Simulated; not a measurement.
Consider the hydrogenolysis of a C–C bond: `BCCI` + H₂ → `BC` + `CI`.

Gas-phase electronic energies from the program, PBE0-D4/def2-TZVP geometries. CBS: MP2 limit from def2 TZ/QZ plus the TZ coupled-cluster correction, frozen cores. This one scheme is used for every species. DFT in def2-TZVPP. B3LYP here is the variant with VWN-RPA as its local correlation; programs differ in this. def2 core potentials past Kr. For I outer-core shells are correlated without core-valence functions, which leaves a few kJ/mol of doubt a bond. One conformer a species, not always the lowest.

`BCCI`:

Cartesian coordinates in Å:
```
B 0.856 1.258 -0.309
C 0.369 -0.047 0.384
C -0.866 -0.680 -0.206
I -1.461 -2.481 0.815
H 1.831 1.809 0.115
H 0.289 1.731 -1.253
H 0.231 0.177 1.451
H 1.214 -0.752 0.387
H -0.725 -0.984 -1.240
H -1.737 -0.030 -0.144
```

H₂:

Cartesian coordinates in Å:
```
H -0.058 -0.361 0.072
H 0.058 0.361 -0.072
```

`BC`:

```xyz
7

B     0.595   -0.270    0.589
C    -0.393    0.217   -0.500
H     0.858   -1.433    0.705
H     1.065    0.497    1.380
H    -0.465   -0.422   -1.382
H    -1.377    0.149    0.000
H    -0.283    1.262   -0.794
```

`CI`:

Z-matrix (Å, degrees):
```
C
I 1 2.129
H 1 1.086 2 107.7
H 1 1.086 2 107.7 3 120.0
H 1 1.086 2 107.7 3 -120.0
```

CCSD(T)/CBS gives -60.0 kJ/mol.

(1) Another level gave -67.0 kJ/mol. Which?
A. MP2/def2-TZVPP
B. CCSD/def2-TZVPP
C. B3LYP/def2-TZVPP
D. SCS-MP2/def2-TZVPP

Largest T1 diagnostic among the species: 0.009.

Results:

(1) B. CCSD/def2-TZVPP -67.0, SCS-MP2/def2-TZVPP -61.4, MP2/def2-TZVPP -56.0, B3LYP -75.6 kJ/mol.

From PBE to PBE0 (25 % exact exchange), in def2-TZVPP and without D4, ΔE moves by −3.3 kJ/mol. The D4 term adds +10.9 kJ/mol with B3LYP and +6.0 kJ/mol with PBE0; it sums over pairs of atoms, weighted by their polarisabilities, and B3LYP, whose exchange is more repulsive, gets the larger term.

CCSD(T)/CBS has its own doubt, a few kJ/mol and more with outer-core shells, so smaller differences from it don't rank the levels.

Wall times of runs on species here (2 to 10 atoms): PBE0-D4/def2-TZVPP single point (4 runs), 0.05 to 2.4 s each; CCSD(T)/def2-TZVPP single point (4 runs), 0.1 s to 2.3 min each; PBE0-D4/def2-TZVP relaxation (4 runs), 0.15 to 44 s each; PBE0-D4/def2-TZVP vibrational analysis (3 runs), 0.15 to 38 s each. They ran on 2 to 4 threads of Arm Neoverse V1 (where recorded). Some hosts were shared with other jobs. The program was a development build.
